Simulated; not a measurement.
The tin ion Sn2+, configuration [Kr] 4d10 5s1.75 5d0.25 (fractional occupations, a model configuration).

All-electron calculation, scalar-relativistic Kohn-Sham, LDA (Slater exchange, Perdew-Wang correlation), spin-polarised, spherical densities, finite nucleus; open shells are filled with parallel spins first (spin-orbit coupling, left out, can overturn this in heavy ions); Fermi nuclear charge, rms radius 4.6519 fm. Program: a radial shooting solver on a logarithmic mesh with Libxc functionals.

Energy parts (hartree):
| part | energy |
|---|---|
| total | -6170.75800 |
| kinetic | 6440.75555 |
| electron-nucleus | -14894.36455 |
| Hartree | 2441.71718 |
| exchange-correlation | -158.86618 |

Orbitals (lengths in bohr, moments of r in powers of bohr):
| orbital | occ. | eigenvalue (hartree) | <1/r> | <r^4> |
|---|---|---|---|---|
| 1s up | 1 | -1065.631 | 53.03 | 3.417e-06 |
| 1s down | 1 | -1065.630 | 53.03 | 3.417e-06 |
| 2s up | 1 | -161.4938 | 12.10 | 0.0005943 |
| 2s down | 1 | -161.4935 | 12.10 | 0.0005943 |
| 2p up | 3 | -145.1402 | 11.64 | 0.0004268 |
| 2p down | 3 | -145.1399 | 11.64 | 0.0004268 |
| 3s up | 1 | -31.70130 | 4.294 | 0.02664 |
| 3s down | 1 | -31.70085 | 4.294 | 0.02664 |
| 3p up | 3 | -26.35553 | 4.091 | 0.02814 |
| 3p down | 3 | -26.35508 | 4.091 | 0.02814 |
| 3d up | 5 | -18.09796 | 3.863 | 0.02557 |
| 3d down | 5 | -18.09752 | 3.864 | 0.02557 |
| 4s up | 1 | -5.60006 | 1.700 | 0.8579 |
| 4s down | 1 | -5.59902 | 1.700 | 0.8572 |
| 4p up | 3 | -3.97966 | 1.542 | 1.250 |
| 4p down | 3 | -3.97841 | 1.543 | 1.248 |
| 4d up | 5 | -1.63622 | 1.223 | 3.629 |
| 4d down | 5 | -1.63362 | 1.225 | 3.594 |
| 4f up | 0 | -0.18217 | 0.2043 | 2434 |
| 4f down | 0 | -0.17424 | 0.1964 | 2856 |
| 5s up | 1 | -1.00880 | 0.5878 | 44.10 |
| 5s down | 0.75 | -0.99734 | 0.5896 | 43.75 |
| 5p up | 0 | -0.69730 | 0.4838 | 94.20 |
| 5p down | 0 | -0.68438 | 0.4849 | 94.08 |
| 5d up | 0.25 | -0.34378 | 0.3124 | 528.8 |
| 5d down | 0 | -0.33152 | 0.3093 | 559.8 |
| 6s up | 0 | -0.35791 | 0.2608 | 1052 |
| 6s down | 0 | -0.34834 | 0.2574 | 1104 |
| 6d up | 0 | -0.16243 | 0.1601 | 8908 |
| 6d down | 0 | -0.15925 | 0.1575 | 9515 |

The highest occupied level is 5d up at -9.355 eV. The configuration is held as typed, so some empty levels lie below it. Summed over all electrons, <r^2> = 37.46 bohr^2, which gives a Langevin (diamagnetic) susceptibility term of -29.7 x 10^-6 cm^3/mol. The electron density at the nucleus is 1.958e+05 e/bohr^3 (large components only).

The run behind this needed 0.31 s of wall time on one thread (processor not recorded).
